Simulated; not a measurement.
System: C3H9GaO3, net charge 0, singlet state. SMILES: C[O][Ga]([O]C)[O]C
Coordinates optimised at B3LYP-D3(BJ)/def2-TZVP:
```xyz
16

C      0.5826     2.6990     0.2776
O     -0.4737     1.7541     0.2482
Ga    -0.2590     0.0021     0.0177
O     -1.7240    -0.9939    -0.0038
C     -1.6824    -2.4044    -0.1786
O      1.3010    -0.8481    -0.1939
C      2.5797    -0.2383    -0.1923
H      1.3188     2.4783     1.0575
H      1.1072     2.7617    -0.6816
H      0.1482     3.6781     0.4902
H     -0.6656    -2.7935    -0.2817
H     -2.1518    -2.8869     0.6831
H     -2.2481    -2.6732    -1.0750
H      2.8219     0.2076     0.7781
H      2.6718     0.5382    -0.9587
H      3.3222    -1.0111    -0.4038
```

Quantity: atomisation energy (electronic, to ground-state atoms), in eV. Valence correlation only, unless marked. UHF or UKS for open shells. No spin-orbit coupling. Frozen are the shells of the preceding noble gas and the d and f shells that filled before the atom's block. No relativistic terms. The coupled-cluster limit lacks core correlation, which all-electron functionals hold. CBS(X,Y): correlation extrapolated as X^-3; Hartree-Fock from the larger set. [CCSD(T)-MP2]/basis is that difference in the basis named.

```tsv
level	program	atomisation energy (eV)	minus last row
HF/STO-3G	unnamed code	47.77	-14.63
HF/cc-pVTZ	unnamed code	44.16	-18.24
HF/cc-pVQZ	unnamed code	44.31	-18.09
BLYP-D4/def2-TZVPD	unnamed code + dftd4	62.00	-0.40
revPBE/def2-TZVPD	unnamed code	60.64	-1.76
r2SCAN-D3(BJ)/def2-TZVPD	unnamed code + dftd3	62.27	-0.13
CAM-B3LYP/def2-TZVPD	unnamed code	62.10	-0.30
LC-wPBE-D4/def2-TZVPD	unnamed code + dftd4	62.39	-0.01
LC-wPBE/def2-TZVPD	unnamed code	62.03	-0.37
wB97X-V/def2-TZVPD	unnamed code	62.25	-0.15
wB97X/def2-TZVPD	unnamed code	61.93	-0.47
B2GP-PLYP-D3(BJ)/def2-TZVPD	unnamed code + dftd3	61.46	-0.94
MP2/STO-3G	unnamed code	55.13	-7.27
MP2/6-31G	unnamed code	53.33	-9.07
MP2/cc-pVTZ	unnamed code	62.06	-0.34
RI-MP2/aug-cc-pVQZ	unnamed code	63.28	0.88
CCSD(T)/6-31G*	unnamed code	56.48	-5.92
RI-MP2/CBS(cc-pVTZ,cc-pVQZ)+[CCSD(T)-MP2]/cc-pVDZ	unnamed code	62.63	0.23
RI-MP2/CBS(cc-pVTZ,cc-pVQZ)+[CCSD(T)-MP2]/cc-pVTZ	unnamed code	62.48	0.08
RI-MP2/CBS(cc-pVTZ,cc-pVQZ)+[CCSD(T)-MP2]/cc-pVQZ	unnamed code	62.43	0.03
CCSD(T)/CBS(cc-pVTZ,cc-pVQZ)	unnamed code	62.40	0.00
```
